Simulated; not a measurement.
Gas-phase electronic energies from the program, PBE0-D4/def2-TZVP geometries. CBS: MP2 limit from def2 TZ/QZ plus the TZ coupled-cluster correction, frozen cores. This one scheme is used for every species. DFT in def2-TZVPP. B3LYP here is the variant with VWN-RPA as its local correlation; programs differ in this. HSE06 is defined as in plane-wave codes. For Ge outer-core shells are correlated without core-valence functions, which leaves a few kJ/mol of doubt a bond. Scalar relativity is left out up to krypton. One conformer a species, not always the lowest.

`F[Si](Cl)(Cl)[GeH3]` + CH₃SH → `CS[Si](F)(Cl)Cl` + GeH₄  (cleavage of the Si–Ge bond)

`F[Si](Cl)(Cl)[GeH3]`:

Z-matrix (Å, degrees):
```
Si
Cl 1 2.038
Cl 1 2.038 2 108.8
F 1 1.589 2 107.0 3 115.4
Ge 1 2.370 2 111.5 3 -123.3
H 5 1.533 1 108.3 2 61.2
H 5 1.534 1 109.2 2 -58.6
H 5 1.534 1 109.2 2 -179.1
```

CH₃SH:

```xyz
6

C    -0.046   -0.461   -0.165
S    -0.452    0.954    0.882
H    -0.216   -0.240   -1.218
H    -0.720   -1.263    0.135
H     0.979   -0.793   -0.008
H     0.455    1.802    0.373
```

`CS[Si](F)(Cl)Cl`:

Cartesian coordinates in Å:
```
C 0.033 1.570 -0.042
S 0.295 0.259 -1.277
Si 0.053 -1.413 -0.049
F 1.142 -1.456 1.101
Cl 0.261 -3.066 -1.194
Cl -1.737 -1.435 0.914
H -0.967 1.505 0.385
H 0.787 1.525 0.742
H 0.133 2.511 -0.580
```

GeH₄:

Cartesian coordinates in Å:
```
Ge 0.000 0.000 0.000
H -0.975 1.182 -0.072
H 0.878 -0.017 -1.258
H -0.792 -1.311 0.088
H 0.889 0.145 1.242
```

```csv
level,ΔE (kcal/mol),difference from CCSD(T)/CBS
LDA (SPW92),-11.7,0.4
PBE-D4,-11.0,1.1
revPBE-D4,-12.2,-0.1
BLYP-D4,-11.5,0.6
r2SCAN-D4,-12.7,-0.6
B97M-V,-14.2,-2.1
PBE0-D4,-11.7,0.4
B3LYP-D4,-11.8,0.3
r2SCANh-D4,-12.8,-0.7
r2SCAN0-D4,-12.8,-0.7
HSE06-D4,-11.6,0.5
BHLYP-D4,-12.4,-0.3
CAM-B3LYP-D4,-12.1,0.0
ωB97X-V,-12.2,-0.1
ωB97M-V,-12.7,-0.6
B2PLYP,-11.7,0.4
PBE-QIDH,-12.5,-0.4
PBE,-10.0,2.1
BLYP,-9.2,2.9
r2SCAN,-12.4,-0.3
PBE0,-10.8,1.3
r2SCAN0,-12.5,-0.4
HSE06,-10.8,1.3
BHLYP,-11.4,0.7
CAM-B3LYP,-11.2,0.9
LC-ωPBE,-11.6,0.5
RPA@PBE/def2-TZVPP,-11.2,0.9
MP2/def2-SVP,-14.1,-2.0
CCSD/def2-SVP,-12.3,-0.2
CCSD(T)/def2-SVP,-12.6,-0.5
HF/def2-TZVPP,-11.9,0.2
MP2/def2-TZVPP,-13.7,-1.6
SCS-MP2/def2-TZVPP,-12.9,-0.8
CCSD/def2-TZVPP,-11.5,0.6
HF/def2-QZVPP,-11.9,0.2
MP2/def2-QZVPP,-13.8,-1.7
SCS-MP2/def2-QZVPP,-13.1,-1.0
HF/CBS(def2),-11.9,0.2
MP2/CBS(def2),-13.9,-1.8
CCSD/CBS(def2),-11.6,0.5
CCSD(T)/CBS,-12.1,0
```

Largest T1 diagnostic among the species: 0.012.

From PBE to PBE0 (25 % exact exchange), in def2-TZVPP and without D4, ΔE moves by −0.8 kcal/mol. Leaving LDA and LC-ωPBE aside and taking each functional with its dispersion term where it has one, the values spread over 3.2 kcal/mol, from B97M-V to PBE-D4. LDA lies −1.7 kcal/mol from PBE without D4. The D4 term adds −1.7 kcal/mol with B3LYP and −0.9 kcal/mol with PBE0; it sums over pairs of atoms, weighted by their polarisabilities, and B3LYP, whose exchange is more repulsive, gets the larger term.

CCSD(T)/CBS has its own doubt, a few kJ/mol and more with outer-core shells, so smaller differences from it don't rank the levels.

Wall-clock times of runs on species here (5 to 9 atoms): BLYP-D4/def2-TZVPP single point (4 runs), 0.3 to 2.6 s each; PBE0-D4/def2-TZVPP single point (4 runs), 0.35 to 5.5 s each; B3LYP-D4/def2-TZVPP single point (4 runs), 0.5 to 7 s each; r2SCANh-D4/def2-TZVPP single point (4 runs), 0.65 to 7.5 s each; PBE0-D4/def2-TZVP relaxation (4 runs), 2.5 to 43 s each; CCSD(T)/def2-TZVPP single point (4 runs), 1.4 s to 4.1 min each. They ran on 2 to 4 threads of Arm Neoverse V2 or Intel Xeon 6975P-C (where recorded). Some hosts were shared, and the program was a development build.
